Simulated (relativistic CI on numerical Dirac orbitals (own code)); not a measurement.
These numbers are calculated, not measured: Dirac-Coulomb-Breit CI, KLI orbitals optimised for each configuration, model QED (radiative potential, 1s self-energy scaled to tabulated hydrogen-like ionisation energies up to Z = 110 and extrapolated), unscaled Slater integrals (own radial code, finite nucleus).

The strongest absorption lines from the ground level of an ion, among the configurations computed and to levels below about 519 eV (vacuum wavelength in Å, gf): 23.921 (4.6), 40.769 (2.9), 41.176 (4.7), 41.278 (5.2), 43.116 (4.6), 48.477 (2.3), 49.433 (2.4), 50.357 (1.9).

Which ion is it?
A. Lv48+
B. Lv46+
C. Hs38+
D. Lv44+

B. Lv46+ has 70 electrons and the ground level 5s2.5p6.5d2 3F_2; the strongest line goes to 5s2.5p5.5d3 3F°_3. The pattern of lines fixes the number of electrons, and along that sequence the line energies rise steadily with the charge (about as its square where n changes within one kind of shell, about linearly where n is kept but much faster in heavy ions where fine structure, which grows about as Z⁴, sets the gap, and irregularly where shells cross), which fixes Z. Configurations outside the model, such as inner-shell arrays, can give stronger lines. At this charge energies of transitions that change n are usually good to better than 1 %, and those within a shell (Δn = 0) to a few per cent.

LS names give the leading component of a level, which can be under half, so a name can repeat, a term be missing and a line seem to break the LS rules.

The run behind this took 2.1 s on one thread of Arm Neoverse V1. The host was shared with other jobs, which can slow a run.
